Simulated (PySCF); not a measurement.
A PySCF script (with the pyscf-properties extension) for the NMR shieldings of `[NH]1[C@H](C)[CH2][Ge@]1([NH2])[PH2]`, C3H11GeN2P, on a GFN2-xTB geometry:

```python
import basis_set_exchange as bse
import numpy as np
from pyscf import gto, dft
from pyscf.prop import nmr

atoms = """
C    -2.031656    1.033317    0.056416
C    -1.367220   -0.333792   -0.050444
C    -0.533558   -0.670617    1.189379
Ge    1.115698   -0.337187    0.048274
N     2.227040   -1.696248   -0.463899
P     2.565982    1.515462    0.204187
N    -0.338380   -0.401434   -1.082596
H    -2.775053    1.033516    0.850761
H    -1.279583    1.791539    0.275181
H    -2.524314    1.291498   -0.879646
H    -2.140422   -1.089805   -0.245800
H    -0.637244   -1.708134    1.494649
H    -0.735056   -0.027339    2.039805
H     3.086718   -1.816062    0.050280
H     1.795552   -2.597558   -0.604756
H     1.507880    2.412594    0.255961
H     2.624365    1.584201   -1.180880
H    -0.569508    0.022368   -1.968529
"""
names = dict.fromkeys(["C", "Ge", "N", "P", "H"], "pcSseg-1")
basis = {el: gto.basis.parse(bse.get_basis(n, elements=[el], fmt="nwchem")) for el, n in names.items()}
mol = gto.M(atom=atoms, basis=basis, charge=0, verbose=0)
mf = dft.RKS(mol, xc="PBE0")
mf.grids.level = 2
mf.grids.alignment = dft.numint.BLKSIZE   # the property module wants whole blocks of grid points
mf.conv_tol = 1e-9
mf.kernel()

calc = nmr.RKS(mf)   # GIAO
C = mf.mo_coeff
Co = C[:, mf.mo_occ > 0]
resp = mf.gen_response(singlet=True, hermi=2)
def vind(x):   # induced exchange potential for any number of trial vectors
    d = np.einsum("pi,xij,qj->xpq", C, 2 * x.reshape(-1, C.shape[1], Co.shape[1]), Co, optimize=True)
    return np.einsum("xpq,pi,qj->xij", resp(d - d.transpose(0, 2, 1)), C, Co, optimize=True).ravel()
mo1, _ = nmr.rhf.solve_mo1(calc, with_cphf=vind)
sigma = calc.kernel(mo1)
for i, s in enumerate(sigma):   # ppm
    w = np.linalg.eigvalsh((s + s.T) / 2)
    print("%2d %-2s iso %8.1f  s11 %8.1f  s22 %8.1f  s33 %8.1f" % (i, mol.atom_pure_symbol(i), w.mean(), *w))
```

Task: Give the expected output.

Result: 
```
 0 C  iso    154.3  s11    137.2  s22    143.7  s33    182.0
 1 C  iso    132.9  s11    118.2  s22    124.6  s33    155.8
 2 C  iso    140.9  s11    102.9  s22    145.1  s33    174.8
 3 Ge iso   1227.7  s11   1175.3  s22   1203.6  s33   1304.3
 4 N  iso    223.8  s11    190.5  s22    221.0  s33    259.9
 5 P  iso    568.7  s11    505.1  s22    579.7  s33    621.2
 6 N  iso    170.0  s11    117.6  s22    188.3  s33    204.1
 7 H  iso     30.5  s11     26.3  s22     27.6  s33     37.7
 8 H  iso     30.7  s11     27.0  s22     31.6  s33     33.4
 9 H  iso     30.4  s11     26.7  s22     27.8  s33     36.9
10 H  iso     27.9  s11     23.5  s22     25.8  s33     34.4
11 H  iso     29.1  s11     25.6  s22     27.1  s33     34.7
12 H  iso     30.1  s11     26.2  s22     28.1  s33     35.9
13 H  iso     31.0  s11     23.1  s22     27.3  s33     42.5
14 H  iso     30.7  s11     23.0  s22     26.6  s33     42.6
15 H  iso     30.3  s11     24.7  s22     28.5  s33     37.8
16 H  iso     30.0  s11     25.3  s22     27.6  s33     37.2
17 H  iso     30.4  s11     22.9  s22     28.2  s33     40.2
```

These numbers come from an equivalent density-fitted implementation of the same equations, which agrees with the script to about 0.01 ppm for H and up to a few tenths of a ppm for heavy atoms, so last digits may differ.

Relativistic effects, spin–orbit coupling among them, are left out; they matter for Ge and for the light atoms bonded to it.

Size and cost of the density-fitted run: 205 basis functions, 91 s wall time on 1 thread of an Arm Neoverse N1, shared host; peak memory 1 GiB.
